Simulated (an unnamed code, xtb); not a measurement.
# Relative energy of two isomers of CH8BN2

We compare I, `[CH2][B@H-](N)[NH3+]`, a doublet, with II, `C[B@H-]([NH])[NH3+]`, a doublet. Both are isolated molecules in the gas phase, relaxed with r2SCAN-D4/def2-SVP; the shapes shown needn't be the lowest conformers.

I (Å):

```json
{"atom": "C", "x (Å)": "-1.1983", "y (Å)": "1.1441", "z (Å)": "1.7231"}
{"atom": "B", "x (Å)": "-0.5283", "y (Å)": "1.0207", "z (Å)": "0.2914"}
{"atom": "N", "x (Å)": "0.6556", "y (Å)": "1.8869", "z (Å)": "0.0075"}
{"atom": "N", "x (Å)": "-1.7361", "y (Å)": "1.5735", "z (Å)": "-0.8047"}
{"atom": "H", "x (Å)": "-2.2359", "y (Å)": "0.8565", "z (Å)": "1.9524"}
{"atom": "H", "x (Å)": "-0.6109", "y (Å)": "1.3680", "z (Å)": "2.6243"}
{"atom": "H", "x (Å)": "-0.3996", "y (Å)": "-0.1519", "z (Å)": "-0.1008"}
{"atom": "H", "x (Å)": "0.9492", "y (Å)": "2.4801", "z (Å)": "0.7792"}
{"atom": "H", "x (Å)": "1.4761", "y (Å)": "1.4046", "z (Å)": "-0.3457"}
{"atom": "H", "x (Å)": "-2.5959", "y (Å)": "1.0207", "z (Å)": "-0.7912"}
{"atom": "H", "x (Å)": "-1.9665", "y (Å)": "2.5453", "z (Å)": "-0.5840"}
{"atom": "H", "x (Å)": "-1.3458", "y (Å)": "1.5567", "z (Å)": "-1.7487"}
```

II (Å):

```xyz
12

C    -0.5552    0.2970    0.9869
B    -0.3076    1.6564    0.1334
N    -0.0959    2.9024    0.9013
N    -1.7398    1.9687   -0.6796
H     0.3733   -0.0072    1.4982
H    -0.8575   -0.5593    0.3564
H    -1.3232    0.4204    1.7734
H     0.5155    1.4992   -0.7861
H     0.7761    2.8209    1.4400
H    -2.4964    2.0721    0.0018
H    -1.6458    2.8637   -1.1648
H    -2.0019    1.2487   -1.3548
```

Question: Which of the two would you expect CCSD(T)/def2-SVP + ΔMP2/def2-TZVPP electronic energies to favour?

Answer: Not settled: CCSD(T)/def2-SVP + ΔMP2/def2-TZVPP gives E(II) − E(I) = +2.9 kcal/mol, but this leans on the basis-set step: CCSD(T) alone gives +0.4 kcal/mol.

The same difference at several levels:

```tsv
level	geometry	E(II) − E(I) (kcal/mol)	departure from the last row (kcal/mol)	job, with rough time for the two
r2SCAN-D4/def2-SVP	r2SCAN-D4/def2-SVP	+0.8	−2.1	optimisation, 62 s
HF/def2-SVP	r2SCAN-D4/def2-SVP	−1.5	−4.4	part of the CCSD(T) run
MP2/def2-SVP	r2SCAN-D4/def2-SVP	+3.1	+0.2	part of the CCSD(T) run
CCSD(T)/def2-SVP	r2SCAN-D4/def2-SVP	+0.4	−2.5	single point
CCSD(T)/def2-SVP + ΔMP2/def2-TZVPP	r2SCAN-D4/def2-SVP	+2.9		single point, 69 s
```

As drawn, II has 1 C–H in place of 1 N–H.

HF/def2-SVP puts the two in the other order. CCSD(T)/def2-SVP finds them nearly level. The largest departure from CCSD(T)/def2-SVP + ΔMP2/def2-TZVPP is that of HF/def2-SVP, 4.4 kcal/mol. Levels run at GFN2-xTB geometries aren't shown. The last row adds to CCSD(T) the change of the MP2 difference between the two basis sets, here +2.5 kcal/mol.

With harmonic frequencies from r2SCAN-D4/def2-SVP (ideal gas, rigid rotor, one conformer each, 400 K, 1 atm): on the last row, ΔE + ΔZPE = +3.3, ΔH = +2.7, ΔG = +3.9 kcal/mol.

Open shells are spin-unrestricted. The correlated steps freeze 4 core orbitals. Codes used: unnamed code; the last row on 2 threads of Arm Neoverse V1 on a shared host.

Time and hardware: 12 timed runs behind this (inputs of 12 atoms), on 2 threads of Arm Neoverse V1. The machines were shared, so the times are rough. The unnamed code was a development build.
